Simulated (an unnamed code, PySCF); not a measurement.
Al2(mu-Cl)2(OH)4 (Al₂Cl₂H₄O₄), SMILES [OH][Al]([OH])[Cl].[OH][Al]([OH])[Cl] (of the two monomers; the molecule is their bridged dimer), neutral, multiplicity 1.

The structure is a stationary point at B3LYP-D3(BJ)/def2-SVP. The isomer is the one that the SMILES or the coordinates give; other isomers of the formula were not compared. One conformer was computed; it need not be the lowest.

Vertical ionisation energy (IE) and electron affinity (EA) in eV. Rows of orbital energies are one-electron estimates. Where ΔSCF, EOM or ADC give a negative EA the extra electron is unbound and the value depends on the basis.

```csv
level,IE,EA
"−ε(HOMO), −ε(LUMO), PBE/def2-TZVP (PySCF)",7.16,1.23
"ΔSCF, CAM-B3LYP/def2-SVPD (unnamed code), final states of multiplicity 2 and 2",11.31,-0.41
```

Task: What vertical singlet–triplet gap does ΔSCF give with CAM-B3LYP/def2-SVPD (unnamed code)? (An estimate is asked for; the answer gives what the named calculation found.)

Result: 7.39 eV (triplet above singlet where positive).
